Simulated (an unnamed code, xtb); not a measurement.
System: sum formula HGeO, net charge 1, singlet state. It need not be the lowest isomer of its formula. SMILES: [OH+]=[Ge]

Atoms: O1, Ge2, H3. Bonds: O1-Ge2, O1-H3.

Optimised bond lengths (Å) and angles (degrees) at several levels: GFN1-xTB with xtb; PBE/def2-TZVP with the unnamed code; PBE0/def2-TZVP with the unnamed code.

```tsv
coordinate	GFN1-xTB	PBE/def2-TZVP	PBE0/def2-TZVP
O1-Ge2	1.665	___	1.664
O1-H3	0.963	___	0.965
Ge2-O1-H3	180.0	180.0	180.0
```

Q: Fill in the missing entries.

A: 
- O1-Ge2, PBE/def2-TZVP: 1.686
- O1-H3, PBE/def2-TZVP: 0.976
